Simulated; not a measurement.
Species: the lawrencium ion Lr86+. Configuration: [Ne] 3s2 3p5.

Method: Dirac Kohn-Sham, BLYP, spin-unpolarised, spherical densities, finite nucleus; open shells fill j = l - 1/2 first; Fermi nuclear charge, rms radius 5.95 fm (estimated from 0.836 A^(1/3) + 0.57 fm); computed with a radial shooting solver on a logarithmic mesh with Libxc functionals.

Energy parts (eV):
| part | energy |
|---|---|
| total | -751454.23 |
| kinetic | 1060636.04 |
| electron-nucleus | -1864460.87 |
| Hartree | 60110.15 |
| exchange-correlation | -7739.55 |

Orbitals (lengths in bohr, moments of r in powers of bohr):
orbital  occ.  eigenvalue (eV)      <r^2>
1s1/2       2        -161690.6  0.0001870
2s1/2       2        -38109.18   0.002656
2p1/2       2        -37301.11   0.001769
2p3/2       4        -30359.71   0.002874
3s1/2       2        -15019.18    0.01578
3p1/2       2        -14711.29    0.01377
3p3/2       3        -12831.12    0.01842

The highest occupied level is 3p3/2 at -12831.1 eV. Summed over all electrons, <r^2> = 0.1351 bohr^2, which gives a Langevin (diamagnetic) susceptibility term of -0.107 x 10^-6 cm^3/mol. For comparison, the ionisation energy in NIST's Atomic Spectra Database is 12890 eV (theoretical). In exact Kohn-Sham theory the highest level is minus the ionisation energy, but local and semilocal functionals leave it too shallow, through self-interaction and a potential that decays too fast; potentials with the right tail come closer. The density falls to 0.001 e/bohr^3 at r = 0.41 bohr.

Beside tabulated values, note that spin-unpolarised runs miss the spin-polarisation part of the exchange energy of open shells.

Run time: the calculation behind this needed 0.05 s on one thread (processor not recorded).
